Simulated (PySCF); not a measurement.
# Polarisability of [Cu(CO)2]+

Species: [Cu(CO)2]+, C₂CuO₂ (charge +1 and singlet state).
Geometry (PBE0-D3(BJ)/def2-SVP, Å), atoms numbered from 1 in this order:
```
atom  x, y, z in Å
Cu1    0.0027    0.0107   -0.0004
C2     0.0040    0.0112    1.9257
O3    -0.0007    0.0120    3.0431
C4    -0.0010   -0.0091   -1.9256
O5    -0.0050   -0.0248   -3.0428
```

Level: wB97X-D/def2-SVPD (PySCF), static field, nuclei fixed, core orbitals frozen in the response. The polarisability tensor in these axes (au):

```
x   27.15  0.00  0.02
y    0.00 27.15  0.17
z    0.02  0.17 56.13
```

Task: What are the eigenvalues, a third of the trace, and Δα (Δα² = ½Σ(αi − αj)² over the three pairs)?

Result: Principal values 27.15, 27.15 and 56.13 au; mean 36.81 au = 5.45 Å³ = 6.07 × 10⁻⁴⁰ C²·m²/J; Δα = 28.99 au (79 % of the mean).

Task: Traceless (Buckingham) quadrupole moment about the centre of nuclear charge: eigenvalues?

Result: -5.76, -5.76, 11.52 D·Å. The values depend on the origin, since the species is charged. The electronic extent ⟨r²⟩ about the same centre is 745 bohr², a root-mean-square distance of 1.93 Å for the 56 electrons.

Task: In TDDFT the mean static polarisability is Σ f/ω² over all singlet excitations (ω in hartree). How much of it do the 15 lowest give? Their energies (eV) and oscillator strengths: 5.33, 0.0423; 5.33, 0.0423; 5.78, 0.0000; 5.78, 0.0000; 5.97, 0.0232; 5.97, 0.0232; 6.00, 0.0000; 6.00, 0.0000; 6.01, 0.0000; 6.64, 0.1643; 6.65, 0.0001; 6.65, 0.1772; 7.29, 0.0000; 7.29, 0.0000; 7.42, 0.0000.

Result: They add up to 8.90 au, 24.2 % of the 36.81 au; the largest single term is 2.97 au, from the state at 6.65 eV. Terms in order: 1.10, 1.10, 0.00, 0.00, 0.48, 0.48, 0.00, 0.00, 0.00, 2.76, 0.00, 2.97, 0.00, 0.00, 0.00 au. Higher excitations give the rest. The strengths listed sum to 0.473.

Task: What depolarisation ratio follows for Rayleigh scattering of linearly polarised light, taking the static tensor?

Result: ρ = 3Δα²/(45ᾱ² + 4Δα²) = 2520.5/(60979 + 3360.6) = 0.0392.

Geometry: PBE0-D3(BJ)/def2-SVP; no solvent, vibrations or thermal averaging.

The TDDFT wB97X-D/def2-SVPD run behind this (5 atoms in its input) took 41 s of wall time on one thread (processor not recorded).
